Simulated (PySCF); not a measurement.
Positional isomers: styrene silyl+mercapto. All species are isolated molecules in the gas phase. One relaxed conformer stands for each flexible species; it need not be the lowest. Strings in code marks are SMILES.

The brightest of the four lowest singlets (TDA) from two functionals at the same geometries (B3LYP-D3(BJ)/def2-SVP), both in PySCF: PBE-D3(BJ)/def2-TZVP and ωB97X-D3(BJ)/def2-TZVP. Excitations are Tamm–Dancoff values on a coarser integration grid. The basis has no diffuse functions, so Rydberg states are missing or too high.

| species | PBE-D3(BJ)/def2-TZVP (eV) | ωB97X-D3(BJ)/def2-TZVP (eV) |
|---|---|---|
| `C=C([SiH3])c1ccc(S)cc1` (Si–C–C–C torsion -148°, C–C–S–H torsion -2°) | 3.88 | 5.14 |
| `c1c(c(S)ccc1)C([SiH3])=C` (Si–C–C–C torsion -98°, C–C–S–H torsion 22°) | 4.87 | 5.97 |
| `C=Cc1cc(S)ccc1[SiH3]` (C–C–C–C torsion -23°, C–C–S–H torsion 2°) | 4.57 | 5.89 |
| `C=Cc1cc([SiH3])cc(S)c1` (C–C–C–C torsion -180°, C–C–S–H torsion 1°) | 4.57 | 5.94 |
| `C=Cc1ccc(S)c([SiH3])c1` (C–C–C–C torsion 0°, C–C–S–H torsion -24°) | 4.12 | 6.45 |
| `c1([SiH3])c(ccc(c1)S)C=C` (C–C–C–C torsion 16°, C–C–S–H torsion -2°) | 4.01 | 4.95 |

Over these rows, drawn at random from the members with no instability flagged (it was tested for open shells, ions and some series alone), PBE minus ωB97X-D3(BJ): mean -1.39 eV, from -2.33 eV to -0.95 eV.
